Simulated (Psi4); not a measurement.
Input for Psi4:
```
memory 2 GB

molecule mol {
1 1
Ge    0.000000   -0.000000    0.000000
H    -0.889712   -1.248412    0.024279
H    -0.826970    1.813482    0.010147
H     1.525843   -0.146574   -0.032085
}

set {
  basis def2-svp
  reference rks
}

energy('pbe0')
print_variables()
```

Problem. What total energy does Psi4 1.11 with PBE0/def2-SVP give?

Solution. -2077.8820 Eh

Problem. Give the nuclear repulsion energy at the level PBE0/def2-SVP.

Solution. 31.1300 Eh

Problem. Give the number of basis functions at the level PBE0/def2-SVP.

Solution. 47
